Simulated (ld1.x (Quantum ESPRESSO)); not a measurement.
# PBEsol TM dataset for curium (Cm), scalar-relativistic all-electron reference.

Cm (Z = 96), norm-conserving Troullier–Martins (Kleinman–Bylander form), made with ld1.x (Quantum ESPRESSO) 7.5 (PBEsol, scalar-relativistic). Core [Xe] 4f14 5d10, reference 5f7 6s2 6p6 6d1 7s1 7p0 (charge +1). Waves: 6s (bound): rc 1.35 bohr; 6p (bound): rc 2.00 bohr; 5f (bound): rc 1.55 bohr; 6d (bound): rc 2.65 bohr. Local part: the d channel. Core correction: Bessel-smoothed model core inside 0.65 bohr.

Occupied shells without a wave of their own: 7s. They enter only through the test configuration that unscreens the potential, and ld1.x also counts them in the model core charge.

* Cutoffs needed: 120 Ry and 160 Ry (the cutoffs (Ry, on a coarse ladder) from which the occupation-weighted sum of valence levels, in a spherical-Bessel basis at the reference potential, stays within 10 and 1 mRy of its value at 400 Ry)
* Ghost test: no extra level below or beside the all-electron valence levels (s, p, f, d tested) (spherical-Bessel basis up to 400 Ry, 20 bohr box)
* Largest excitation error: -2599 meV (all-electron minus pseudo) for 5f7 6s2 6p6 6d0 7s0 7p0, out of 7 test configurations

The potential misses its own reference levels by up to 1.2 eV, so it is not fit for use. ld1.x takes every shell without a wave as core, so the model core holds the 7s electrons as well and exchange and correlation see them twice. This cancels in the reference configuration, but the file is broken for other ones, and its errors say nothing about a proper core correction.

Time and hardware: the run behind this took 2.3 s of wall time on one thread (processor not recorded).
